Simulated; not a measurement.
C4H9NSn (SMILES C=[CH][SnH]([NH2])[CH]=C), singlet, at a GFN2-xTB geometry (such geometries of metal compounds can be far from the true shape) (core potentials on Sn); PBE/def2-TZVPD.

Input for the program:
Input:
```yaml
crystal:
  periodic: [false, false, false]
  atoms:
    - {symbol: Sn, position_ang: [0.03945238, 0.12348722, -0.24817012]}
    - {symbol: N, position_ang: [-0.64459751, 1.92800514, 0.40678071]}
    - {symbol: C, position_ang: [1.84125485, -0.56330360, 0.74937658]}
    - {symbol: C, position_ang: [3.03670527, -0.57802116, 0.19571329]}
    - {symbol: C, position_ang: [-1.62902775, -1.21343481, -0.02048047]}
    - {symbol: C, position_ang: [-2.84734195, -0.82404813, 0.30023088]}
    - {symbol: H, position_ang: [0.42528141, 0.44250211, -1.86694123]}
    - {symbol: H, position_ang: [0.02765245, 2.67985778, 0.34031363]}
    - {symbol: H, position_ang: [-0.98238946, 1.92757264, 1.36023729]}
    - {symbol: H, position_ang: [1.72150753, -0.89461554, 1.77267926]}
    - {symbol: H, position_ang: [3.20078642, -0.25878820, -0.82025137]}
    - {symbol: H, position_ang: [3.91147437, -0.91576963, 0.73326209]}
    - {symbol: H, position_ang: [-1.42524497, -2.26322965, -0.17784701]}
    - {symbol: H, position_ang: [-3.65977102, -1.52792134, 0.41061375]}
    - {symbol: H, position_ang: [-3.08927529, 0.21284131, 0.45993310]}
basis:
  gaussian:
    orbitals: def2-TZVPD
hamiltonian:
  xc: pbe
```

Output, abridged:

```
Functional definition: PBE
1738 factors; their error is unknown
mean field evaluation 1: about -11580.9704 eV, gradient 1.1e2 eV
mean field evaluation 2: about -11487.2068 eV, gradient 2.0e2 eV
mean field evaluation 4: about -11607.1505 eV, gradient 2.8e1 eV
mean field evaluation 8: about -11608.8783 eV, gradient 3.0e-1 eV
mean field evaluation 16: about -11608.8220 eV, gradient 2.3e-2 eV
mean field -11608.82197347 eV, -426.6163387830 hartree, gradient 6.0e-5 eV, S^2 0.000000; 0 other end points of the search recorded, 0 dependent functions left out
reference -11608.82204198 eV, -426.6163413006 hartree; 31, 31 occupied and 291, 291 virtual orbitals, 1738 factors
Total energy: -11608.82204198 eV, -426.6163413006 hartree
```
